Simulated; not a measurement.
Species: Cd2+. Configuration: [Kr] 4d8 5d2 (not the ground configuration). Method: Dirac Kohn-Sham, PBE, spin-unpolarised, spherical densities, finite nucleus; open shells fill j = l - 1/2 first; Fermi nuclear charge, rms radius 4.6087 fm; computed with a radial shooting solver on a logarithmic mesh with Libxc functionals.

Normalised radial functions P(r) = r R(r) (large component), r in bohr:

| r | 3d5/2 | 4s1/2 | 4d3/2 |
|---|---|---|---|
| 0.001406 | 0.0000 | 0.0669 | 0.0000 |
| 0.002201 | 0.0000 | 0.0977 | 0.0000 |
| 0.003445 | 0.0001 | 0.1393 | 0.0001 |
| 0.00535 | 0.0005 | 0.1900 | 0.0002 |
| 0.008373 | 0.0016 | 0.2440 | 0.0008 |
| 0.01311 | 0.0058 | 0.2785 | 0.0025 |
| 0.02051 | 0.0196 | 0.2495 | 0.0081 |
| 0.03211 | 0.0625 | 0.0979 | 0.0251 |
| 0.04985 | 0.1790 | -0.1833 | 0.0702 |
| 0.07802 | 0.4581 | -0.4431 | 0.1749 |
| 0.1221 | 0.9667 | -0.2969 | 0.3543 |
| 0.1911 | 1.5559 | 0.3699 | 0.5158 |
| 0.2968 | 1.7311 | 0.6742 | 0.3963 |
| 0.4645 | 1.1719 | -0.2526 | -0.1937 |
| 0.7271 | 0.3997 | -1.2263 | -0.8698 |
| 1.138 | 0.0521 | -0.8633 | -0.9544 |
| 1.767 | 0.0018 | -0.2047 | -0.5206 |
| 2.766 | 0.0000 | -0.0126 | -0.1329 |
| 4.329 | 0.0000 | -0.0001 | -0.0122 |
| 6.775 | 0.0000 | 0.0000 | -0.0002 |
| 10.52 | 0.0000 | 0.0000 | 0.0000 |

3d5/2: eigenvalue -429.21 eV, 0 radial nodes, <r> = 0.336 bohr, 90 % of the charge inside 0.531 bohr. 4s1/2: eigenvalue -143.27 eV, 3 radial nodes at r = 0.0381, 0.153, 0.426 bohr, <r> = 0.872 bohr, 90 % of the charge inside 1.26 bohr. 4d3/2: eigenvalue -47.077 eV, 1 radial node at r = 0.412 bohr, <r> = 1.15 bohr, 90 % of the charge inside 1.78 bohr.

The calculation behind this took 0.14 s of wall time on one thread (processor not recorded).
